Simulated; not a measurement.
Gas-phase electronic energies from the program, PBE0-D4/def2-TZVP geometries. CBS: MP2 limit from def2 TZ/QZ plus the TZ coupled-cluster correction, frozen cores. This one scheme is used for every species. DFT in def2-TZVPP. B3LYP here is the variant with VWN-RPA as its local correlation; programs differ in this. HSE06 is defined as in plane-wave codes. For Ga outer-core shells are correlated without core-valence functions, which leaves a few kJ/mol of doubt a bond. Scalar relativity is left out up to krypton. Each species was taken in one conformer, which may not be the lowest. Close contacts that the SMILES don't draw, and that count in the energies: H···Ga 2.00 Å in `CB/N=[CH]\[GaH2]`.

Reaction (ligand exchange at a Ga–C bond): `CB/N=[CH]\[GaH2]` + `BO` → `B[O][GaH2]` + `C=NBC`

```json
{"level": "revPBE-D4", "ΔE (kcal/mol)": "-28.9", "difference from CCSD(T)/CBS": "-1.3"}
{"level": "HSE06-D4", "ΔE (kcal/mol)": "-28.5", "difference from CCSD(T)/CBS": "-0.9"}
{"level": "CAM-B3LYP-D4", "ΔE (kcal/mol)": "-31.8", "difference from CCSD(T)/CBS": "-4.2"}
{"level": "ωB97X-V", "ΔE (kcal/mol)": "-28.9", "difference from CCSD(T)/CBS": "-1.3"}
{"level": "revPBE", "ΔE (kcal/mol)": "-31.2", "difference from CCSD(T)/CBS": "-3.6"}
{"level": "PBE0", "ΔE (kcal/mol)": "-29.3", "difference from CCSD(T)/CBS": "-1.7"}
{"level": "B3LYP", "ΔE (kcal/mol)": "-33.2", "difference from CCSD(T)/CBS": "-5.6"}
{"level": "r2SCANh", "ΔE (kcal/mol)": "-30.1", "difference from CCSD(T)/CBS": "-2.5"}
{"level": "HSE06", "ΔE (kcal/mol)": "-29.3", "difference from CCSD(T)/CBS": "-1.7"}
{"level": "CAM-B3LYP", "ΔE (kcal/mol)": "-32.7", "difference from CCSD(T)/CBS": "-5.1"}
{"level": "CCSD/def2-SVP", "ΔE (kcal/mol)": "-33.7", "difference from CCSD(T)/CBS": "-6.1"}
{"level": "MP2/def2-TZVPP", "ΔE (kcal/mol)": "-28.6", "difference from CCSD(T)/CBS": "-1.0"}
{"level": "SCS-MP2/def2-TZVPP", "ΔE (kcal/mol)": "-29.8", "difference from CCSD(T)/CBS": "-2.2"}
{"level": "HF/def2-QZVPP", "ΔE (kcal/mol)": "-31.4", "difference from CCSD(T)/CBS": "-3.8"}
{"level": "SCS-MP2/def2-QZVPP", "ΔE (kcal/mol)": "-29.6", "difference from CCSD(T)/CBS": "-2.0"}
{"level": "MP2/CBS(def2)", "ΔE (kcal/mol)": "-28.1", "difference from CCSD(T)/CBS": "-0.5"}
{"level": "CCSD(T)/CBS", "ΔE (kcal/mol)": "-27.6", "difference from CCSD(T)/CBS": "0"}
```

Largest T1 diagnostic among the species: 0.016.

From BLYP to BHLYP (50 % exact exchange), in def2-TZVPP and without D4, ΔE moves by +2.7 kcal/mol. The D4 term adds +1.7 kcal/mol with B3LYP and +0.9 kcal/mol with PBE0; it sums over pairs of atoms, weighted by their polarisabilities, and B3LYP, whose exchange is more repulsive, gets the larger term. In def2-TZVPP, CCSD(T) changes the Hartree–Fock value by +2.9 kcal/mol (the triples alone add +0.7 kcal/mol) and MP2 changes it by +2.4 kcal/mol.

CCSD(T)/CBS has its own doubt, a few kJ/mol and more with outer-core shells, so smaller differences from it don't rank the levels.

Wall times of runs on species here (5 to 12 atoms): HSE06-D4/def2-TZVPP single point, 0.86 s on 2 threads; PBE-D4/def2-TZVPP single point (4 runs), 0.75 to 3.4 s each on 2 to 4 threads; CCSD(T)/def2-SVP single point (4 runs), 0.3 to 12 s each on 2 to 4 threads; wB97X-V/def2-TZVPP single point (4 runs), 2.3 to 11 s each on 2 to 4 threads; PBE0-D4/def2-TZVP relaxation (4 runs), 3.9 s to 2.2 min each on 2 to 4 threads; PBE0-D4/def2-TZVP vibrational analysis (4 runs), 13 s to 3.8 min each on 2 to 4 threads. They ran on various Arm Neoverse and Intel Xeon processors (where recorded). Some hosts were shared, so the times are rough. The program was a development build.
